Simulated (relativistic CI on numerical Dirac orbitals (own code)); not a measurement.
## Fm⁹⁶⁺: sensitivity of the levels to the model

Base calculation: Dirac-Coulomb-Breit CI, orbitals from a KLI potential per configuration, a model potential for QED, unscaled Slater integrals.

Configuration list (outside the closed core 1s2): 2s², 2s2p, 2p², 2p3s, 2p3p, 2s3s, 2s3p, 2s3d, 2s4s, 2s4p, 2s4d, 2s4f, 2s5s, 2s5p, 3s², 2s5d, 2s5f, 2s5g, 3s3p, 3p². Levels of other configurations are missing.

The lowest level and the first level of each name with at least 55 % of one term (blank where a level has no safe partner in the second run):

| Level | Base (eV) | Shift (eV) |
| --- | --- | --- |
| 2s² ¹S0 | 0.0 | 0.0 |
| 2s2p ³P°0 | 302.6 | -12.6 |
| 2s2p ³P°1 | 343.9 | -12.6 |
| 2p² ³P0 | 825.1 | -23.2 |
| 2s2p ³P°2 | 6571.5 | -13.4 |
| 2s2p ¹P°1 | 6711.2 | -13.2 |
| 2p² ³P1 | 7019.2 | -13.2 |
| 2p² ¹D2 | 7033.1 | -12.9 |
| 2p² ³P2 | 13320.1 | -13.2 |
| 2p² ¹S0 | 13424.6 | -14.8 |
| 2s3s ³S1 | 23035.8 | -12.7 |
| 2s3s ¹S0 | 23098.0 | -9.1 |
| 2s3p ³P°1 | 23165.5 | -11.5 |
| 2s3p ³P°0 | 23170.5 | -13.7 |

At this charge energies of transitions that change n are usually good to better than 1 %, and those within a shell (Δn = 0) to a few per cent.

Q: One thing was changed in a second run, which moved the levels as shown. Which?
A. Breit term removed
B. configuration mixing switched off
C. QED terms removed
D. one mean potential for all configurations
E. valence Slater integrals scaled by 0.9

A: B. Configuration mixing switched off. Without mixing, levels that were pushed by configurations of the same parity and J return to their single-configuration places.

LS names give the leading component of a level, which can be under half, so a name can repeat, a term be missing and a line seem to break the LS rules.

Run times: of two timed runs behind this, the shorter took 3.6 s of wall time and the longer 3.7 s, on one thread (processor not recorded).
